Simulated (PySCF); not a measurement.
C₂H₉AlFN, neutral, multiplicity 1. Atoms are numbered in the order given.

```xyz
14

Al     1.0297     0.6817     0.2804
H      2.0997    -0.1357     1.1367
H      1.3456     1.1865    -1.1992
F      0.0191     1.7036     1.1866
C      0.1469    -1.8364    -0.9712
N     -0.3663    -0.7863    -0.0726
C     -1.6379    -0.1923    -0.5335
H     -0.5900    -2.6434    -1.1174
H      0.3832    -1.3862    -1.9458
H      1.0706    -2.2562    -0.5485
H     -0.5203    -1.1989     0.8517
H     -2.4227    -0.9570    -0.6555
H     -1.4634     0.3017    -1.5004
H     -1.9512     0.5701     0.1909
```
Charge 0, spin multiplicity 1.

Geometry: B3LYP-D3(BJ)/def2-SVP. The structure was generated by enumeration; whether it is a known compound was not checked.

Vertical ionisation energy (IE) and electron affinity (EA) in eV. Rows of orbital energies are one-electron estimates. Where ΔSCF, EOM or ADC give a negative EA the extra electron is unbound and the value depends on the basis.

| level | IE | EA |
|---|---|---|
| −ε(HOMO), −ε(LUMO), B3LYP/def2-TZVP (PySCF) | 7.34 | 0.05 |
| −ε(HOMO), −ε(LUMO), PBE/def2-TZVP (PySCF) | ? | ? |

What belongs in the gaps? (An estimate is asked for; the answer gives what the named calculation found.)


- −ε(HOMO), −ε(LUMO), PBE/def2-TZVP (PySCF), IE: 6.21
- −ε(HOMO), −ε(LUMO), PBE/def2-TZVP (PySCF), EA: 0.58
